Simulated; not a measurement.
Correlation energies from several functionals, in hartree. Species: Rn [Rn]; Ti4+ [Ar]. Method: non-relativistic Kohn-Sham, exchange-only LDA, spin-polarised, spherical densities, point nucleus; computed with a radial shooting solver on a logarithmic mesh with Libxc functionals. Every spin shell is full or empty, so the densities are truly spherical. Functionals are evaluated on that one density, not self-consistently.

[
 {"functional": "PW92", "Rn": "-8.9884", "Ti4+": "-1.5846"},
 {"functional": "VWN5", "Rn": "-9.0240", "Ti4+": "-1.5921"},
 {"functional": "Wigner", "Rn": "-4.6449", "Ti4+": "-0.95726"},
 {"functional": "Chachiyo", "Rn": "-8.8918", "Ti4+": "-1.5591"},
 {"functional": "PBE", "Rn": "-5.3191", "Ti4+": "-0.76401"},
 {"functional": "PBEsol", "Rn": "-5.9489", "Ti4+": "-0.88697"},
 {"functional": "LYP", "Rn": "-4.6673", "Ti4+": "-0.81468"},
 {"functional": "AM05", "Rn": "-8.4778", "Ti4+": "-1.4441"},
 {"functional": "TPSS", "Rn": "-5.3168", "Ti4+": "-0.76846"},
 {"functional": "revTPSS", "Rn": "-5.3626", "Ti4+": "-0.78327"},
 {"functional": "r2SCAN", "Rn": "-5.3653", "Ti4+": "-0.75670"},
 {"functional": "B95", "Rn": "-6.6031", "Ti4+": "-0.92899"},
 {"functional": "Tao-Mo", "Rn": "-5.2000", "Ti4+": "-0.71020"}
]

Run times: of two timed runs behind this, the shorter took 0.13 s of wall time and the longer 0.3 s, on one thread (processor not recorded).
